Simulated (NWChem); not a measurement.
System: CH$_{5}$NOSi$_{2}$; SMILES [SiH3][Si@H]1N=CO1

Here is an NWChem input.

```
start job
memory heap 200 mb stack 900 mb global 1100 mb
geometry units angstroms noautoz
  Si    -0.009006     2.005415     0.265103
  Si     0.102693    -0.162791    -0.625551
  N      1.117843    -1.364996     0.219265
  C     -0.015025    -1.898005     0.518665
  O     -1.125546    -1.242783     0.019167
  H     -0.113431     1.929797     1.744828
  H      1.218738     2.757419    -0.110181
  H     -1.197090     2.715526    -0.281069
  H      0.146278    -0.206884    -2.111185
  H     -0.206558    -2.793671     1.114926
end
basis spherical
  * library def2-svpd
end
dft
  xc pbe0
  iterations 150
  mulliken
end
task dft energy
```

Excerpt of the output:

```
             Northwest Computational Chemistry Package (NWChem) 7.3.0
             --------------------------------------------------------

 C1  symmetry detected

                             Geometry "geometry" -> ""
                             -------------------------

 Output coordinates in angstroms (scale by  1.889725989 to convert to a.u.)

  No.       Tag          Charge          X              Y              Z
 ---- ---------------- ---------- -------------- -------------- --------------
    1 Si                  14.0000    -0.00584086     2.01926048     0.25420859
    2 Si                  14.0000     0.08139744    -0.15250728    -0.63047933
    3 N                    7.0000     1.13330017    -1.34651685     0.18031180
    4 C                    6.0000     0.01502794    -1.88294818     0.52503994
    5 O                    8.0000    -1.11660224    -1.23473441     0.06536281
    6 H                    1.0000    -0.05346196     1.94997566     1.73715855
    7 H                    1.0000     1.20337943     2.77473742    -0.17093175
    8 H                    1.0000    -1.21699786     2.72181963    -0.24939290
    9 H                    1.0000     0.06852623    -0.20321615    -2.11648578
   10 H                    1.0000    -0.14968887    -2.77667905     1.13211750

 Effective nuclear repulsion energy (a.u.)     273.2074612075

                                 NWChem DFT Module
                                 -----------------

 Summary of "ao basis" -> "ao basis" (spherical)
 ------------------------------------------------------------------------------
       Tag                 Description            Shells   Functions and Types
 ---------------- ------------------------------  ------  ---------------------
 Si                        def2-svpd                10       24   5s3p2d
 N                         def2-svpd                 8       20   4s2p2d
 C                         def2-svpd                 8       20   4s2p2d
 O                         def2-svpd                 9       23   4s3p2d
 H                         def2-svpd                 4        8   2s2p

            General Information
            -------------------
          SCF calculation type: DFT
          Wavefunction type:  closed shell.
          No. of atoms     :    10
          No. of electrons :    54
           Alpha electrons :    27
            Beta electrons :    27
          Charge           :     0
          Spin multiplicity:     1
          Use of symmetry is: off; symmetry adaption is: off
          Maximum number of iterations: 150
          AO basis - number of functions:   151
                     number of shells:    65
          Convergence on energy requested:  1.00D-06
          Convergence on density requested:  1.00D-05
          Convergence on gradient requested:  5.00D-04

              XC Information
              --------------
                         PBE0 Method XC Functional
                     Hartree-Fock (Exact) Exchange  0.250
          PerdewBurkeErnzerhof Exchange Functional  0.750
            Perdew 1991 LDA Correlation Functional  1.000 local
           PerdewBurkeErnz. Correlation Functional  1.000 non-local

             Grid Information
             ----------------
          Grid used for XC integration:  medium
          Radial quadrature: Mura-Knowles
          Angular quadrature: Lebedev.
          Tag              B.-S. Rad. Rad. Pts. Rad. Cut. Ang. Pts.
          ---              ---------- --------- --------- ---------
          Si                  1.10       88          12.0       590
          N                   0.65       49          12.0       434
          C                   0.70       49          13.0       434
          O                   0.60       49          12.0       434
          H                   0.35       45          14.0       434
          Grid pruning is: on
          Number of quadrature shells:   548
          Spatial weights used:  Erf1

      Superposition of Atomic Density Guess
      -------------------------------------

 Sum of atomic energies:        -746.53800899

      Non-variational initial energy
      ------------------------------

 Total energy =    -748.747966
 1-e energy   =   -1574.408266
 2-e energy   =     552.452838
 HOMO         =      -0.311645
 LUMO         =       0.002688

     ---------------------------------------------
      Total Density - Mulliken Population Analysis
     ---------------------------------------------

    Atom       Charge   Shell Charges
 -----------   ------   -------------------------------------------------------
    1 Si  14    14.45   2.00  1.99  1.04  0.51 -0.03  5.94  1.16  1.70  0.09  0.06
    2 Si  14    13.41   2.00  1.99  0.99  0.28  0.04  5.93  0.92  0.96  0.23  0.06
    3 N    7     8.06   1.99  1.11  0.66  0.06  2.49  1.68  0.02  0.04
    4 C    6     4.45   1.99  0.94 -0.03 -0.05  1.55  0.21  0.09 -0.23
    5 O    8     8.99   1.99  1.12  0.76 -0.04  3.00  2.00  0.11  0.01  0.03
    6 H    1     0.86   0.70  0.18  0.01 -0.02
    7 H    1     0.85   0.69  0.17  0.01 -0.02
    8 H    1     0.86   0.69  0.17  0.01 -0.02
    9 H    1     0.91   0.70  0.20  0.01  0.00
   10 H    1     1.16   0.69  0.39  0.02  0.05

   convergence    iter        energy       DeltaE   RMS-Dens  Diis-err
 ---------------- ----- ----------------- --------- --------- ---------
 d= 0,ls=0.0,diis     1   -749.2187339362 -1.02D+03  1.53D-02  9.56D-01
 d= 0,ls=0.0,diis     2   -749.1286101904  9.01D-02  9.28D-03  1.99D+00
 d= 0,ls=0.0,diis     3   -749.3366537472 -2.08D-01  2.01D-03  3.14D-02
 d= 0,ls=0.0,diis     4   -749.3374178700 -7.64D-04  8.83D-04  2.84D-02
 d= 0,ls=0.0,diis     5   -749.3403605574 -2.94D-03  2.27D-04  1.23D-03
  Resetting Diis
 d= 0,ls=0.0,diis     6   -749.3404954256 -1.35D-04  5.00D-05  2.52D-05
 d= 0,ls=0.0,diis     7   -749.3404989087 -3.48D-06  2.79D-05  2.84D-06
 d= 0,ls=0.0,diis     8   -749.3404987795  1.29D-07  1.29D-05  3.88D-06
 d= 0,ls=0.0,diis     9   -749.3404992948 -5.15D-07  2.03D-06  8.87D-08

         Total DFT energy =     -749.340499294849
      One electron energy =    -1577.202096197286
           Coulomb energy =      618.787041431302
    Exchange-Corr. energy =      -64.132905736385
 Nuclear repulsion energy =      273.207461207520

 Numeric. integr. density =       53.999994548502

                       DFT Final Molecular Orbital Analysis
                       ------------------------------------

 Vector   25  Occ=2.000000D+00  E=-3.249199D-01
              MO Center= -6.4D-03,  5.0D-01, -2.3D-01, r^2= 3.9D+00
   Bfn.  Coefficient  Atom+Function         Bfn.  Coefficient  Atom+Function
  ----- ------------  ---------------      ----- ------------  ---------------
    10      0.244349   1 Si py               13      0.219067   1 Si py
    34     -0.207357   2 Si py               94      0.202610   5 O  py
   136      0.195537   9 H  s                37     -0.189853   2 Si py
    38     -0.165425   2 Si pz               35     -0.151285   2 Si pz
    97      0.142990   5 O  py                7     -0.134335   1 Si py

 Vector   26  Occ=2.000000D+00  E=-3.034513D-01
              MO Center=  1.1D-01, -1.3D+00,  1.5D-01, r^2= 2.2D+00
   Bfn.  Coefficient  Atom+Function         Bfn.  Coefficient  Atom+Function
  ----- ------------  ---------------      ----- ------------  ---------------
    55      0.344399   3 N  pz               95      0.341364   5 O  pz
    98      0.255862   5 O  pz               58     -0.251336   3 N  pz
    54      0.222851   3 N  py               94      0.212763   5 O  py
    75     -0.184659   4 C  pz               97      0.161814   5 O  py
    57     -0.158263   3 N  py               74     -0.119814   4 C  py

 Vector   27  Occ=2.000000D+00  E=-2.931854D-01
              MO Center=  6.8D-01, -1.2D+00,  1.8D-01, r^2= 2.6D+00
   Bfn.  Coefficient  Atom+Function         Bfn.  Coefficient  Atom+Function
  ----- ------------  ---------------      ----- ------------  ---------------
    53      0.390860   3 N  px               52     -0.383616   3 N  s
    28      0.365874   2 Si s                93     -0.289182   5 O  px
    54     -0.237926   3 N  py               56     -0.238226   3 N  px
    96     -0.214446   5 O  px               37     -0.204763   2 Si py
    36      0.192263   2 Si px               50     -0.175357   3 N  s

 Vector   28  Occ=0.000000D+00  E=-4.154737D-02
              MO Center=  3.2D-02,  5.2D-01, -5.6D-01, r^2= 4.2D+00
   Bfn.  Coefficient  Atom+Function         Bfn.  Coefficient  Atom+Function
  ----- ------------  ---------------      ----- ------------  ---------------
    28      0.474431   2 Si s                36     -0.402901   2 Si px
    51      0.326812   3 N  s                12     -0.294603   1 Si px
    33     -0.271247   2 Si px               99     -0.265844   5 O  px
    92     -0.249311   5 O  s               121      0.244789   7 H  s
    91     -0.229443   5 O  s               129     -0.229955   8 H  s

 Vector   29  Occ=0.000000D+00  E=-1.840972D-02
              MO Center=  1.8D-01, -8.1D-01,  2.0D-01, r^2= 5.0D+00
   Bfn.  Coefficient  Atom+Function         Bfn.  Coefficient  Atom+Function
  ----- ------------  ---------------      ----- ------------  ---------------
     4      0.999831   1 Si s                 5     -0.598524   1 Si s
    38     -0.470092   2 Si pz               75      0.370882   4 C  pz
   137     -0.336370   9 H  s                78      0.289201   4 C  pz
    74      0.257181   4 C  py               55      0.241776   3 N  pz
    58     -0.227105   3 N  pz               77      0.224627   4 C  py

[...]
```

Level: PBE0/def2-SVPD. Coordinates come from a B3LYP/6-31G* (spherical d) optimisation.
